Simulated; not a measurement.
Geometry optimisation, DFT PBE-D3(BJ), scalar-relativistic, plane waves, PAW.

The input (input.yaml):

```yaml
crystal:
  lattice:
    - [7.67918, 0.0, 0.0]
    - [3.83959, 6.650365, 0.0]
    - [0.0, 0.0, 20.578765]
  atoms:
    - { symbol: H, position: [0.1666667, 0.1666667, 0.0485938] }
    - { symbol: H, position: [0.6666667, 0.1666667, 0.0485938] }
    - { symbol: H, position: [0.1666667, 0.6666667, 0.0485938] }
    - { symbol: H, position: [0.6666667, 0.6666667, 0.0485938] }
    - { symbol: Si, position: [0.1666667, 0.1666667, 0.1214845] }
    - { symbol: Si, position: [0.6666667, 0.1666667, 0.1214845] }
    - { symbol: Si, position: [0.1666667, 0.6666667, 0.1214845] }
    - { symbol: Si, position: [0.6666667, 0.6666667, 0.1214845] }
    - { symbol: Si, position: [-0.1666667, 0.3333333, 0.15957] }
    - { symbol: Si, position: [0.3333333, 0.3333333, 0.15957] }
    - { symbol: Si, position: [-0.1666667, 0.8333333, 0.15957] }
    - { symbol: Si, position: [0.3333333, 0.8333333, 0.15957] }
    - { symbol: Si, position: [-0.1666667, 0.3333333, 0.2738265] }
    - { symbol: Si, position: [0.3333333, 0.3333333, 0.2738265] }
    - { symbol: Si, position: [-0.1666667, 0.8333333, 0.2738265] }
    - { symbol: Si, position: [0.3333333, 0.8333333, 0.2738265] }
    - { symbol: Si, position: [0.0, 0.0, 0.3119121] }
    - { symbol: Si, position: [0.5, 0.0, 0.3119121] }
    - { symbol: Si, position: [0.0, 0.5, 0.3119121] }
    - { symbol: Si, position: [0.5, 0.5, 0.3119121] }
    - { symbol: Cl, position: [0.5, 0.0, 0.4168746] }
    - { symbol: Cl, position: [0.0, 0.5, 0.4168746] }
    - { symbol: Cl, position: [0.5, 0.5, 0.4168746] }
    - { symbol: "N", position: [0.0183548, 0.1590488, 0.4018106], spin: 1.0 }
    - { symbol: H, position: [0.1003944, 0.0183492, 0.4202762] }
    - { symbol: H, position: [0.0765172, 0.24103, 0.4202762] }
    - { symbol: H, position: [-0.1218472, 0.2177672, 0.4202762] }
magnetization:
  spin_polarized: true
basis:
  ecutwfc: 420.0
kpoints:
  mp_grid: { grid: [2, 2, 1] }
hamiltonian:
  xc: pbe
  dispersion: d3bj
  pseudopotentials: { kind: paw, paw: { folder: soft_1 } }
scf:
  occupations: { method: fermi_dirac, width: 0.02 }
  lower_state_search: "off"
relax:
  f_tol: 0.03
  max_steps: 60
  adjacent_minimum: "off"
  constraints: [{ sites: [0, 1, 2, 3, 4, 5, 6, 7] }]
output:
  write_density: true
  write_potential: true
  elf: true
  volumetric_format: npy
```

Command:

```bash
$ dft run input.yaml --threads 4 --pin off --max-ram 10240MiB --backend cpu --events-out ev --progress --plain --runs-dir out
```

Q: Where does it end, and by what steps?

A: It converged. The force dipped under the threshold on the way, but the program's further checks kept it going. Limits of this set-up: coarse k mesh, thin slab, slab without dipole correction. After 13 steps the energy has fallen by 1.925 eV; H27 moved furthest, 1.47 Å.

| step | energy less start (eV) | largest force component (eV/Å) | accepted |
| --- | --- | --- | --- |
| 0 | 0.0000 | 2.700 | yes |
| 1 | -0.7775 | 0.795 | yes |
| 2 | -1.0906 | 0.806 | yes |
| 3 | -1.2308 | 0.516 | yes |
| 4 | -1.3754 | 0.551 | yes |
| 5 | -1.5903 | 0.500 | yes |
| 6 | -1.7516 | 0.370 | yes |
| 7 | -1.8420 | 0.310 | yes |
| 8 | -1.8992 | 0.162 | yes |
| 9 | -1.9158 | 0.125 | yes |
| 10 | -1.9151 | 0.306 | no |
| 11 | -1.9214 | 0.019 | yes |
| 12 | -1.9242 | 0.035 | yes |
| 13 | -1.9245 | 0.027 | yes |

```xyz
27
Lattice="7.6792 0.0000 0.0000 3.8396 6.6504 0.0000 0.0000 0.0000 20.5788" Properties=species:S:1:pos:R:3
H 1.920 1.108 1.000
H 5.759 1.108 1.000
H 3.840 4.434 1.000
H 7.679 4.434 1.000
Si 1.920 1.108 2.500
Si 5.759 1.108 2.500
Si 3.840 4.434 2.500
Si 7.679 4.434 2.500
Si -0.002 2.216 3.222
Si 3.839 2.217 3.220
Si 1.921 5.540 3.219
Si 5.760 5.544 3.220
Si -0.018 2.243 5.556
Si 3.837 2.215 5.558
Si 1.898 5.512 5.553
Si 5.788 5.539 5.555
Si -0.005 -0.004 6.102
Si 3.855 0.000 6.272
Si 1.910 3.306 6.273
Si 5.745 3.338 6.274
Cl 3.916 0.016 8.399
Cl 1.898 3.260 8.399
Cl 5.707 3.376 8.400
N -0.008 -0.006 8.056
H 0.215 -0.947 8.414
H 0.691 0.656 8.423
H -0.935 0.266 8.416
```

The run took 3.4 min on 4 threads of AMD EPYC 7B13 (Zen 3), on a shared host, peak memory 2.2 GiB.
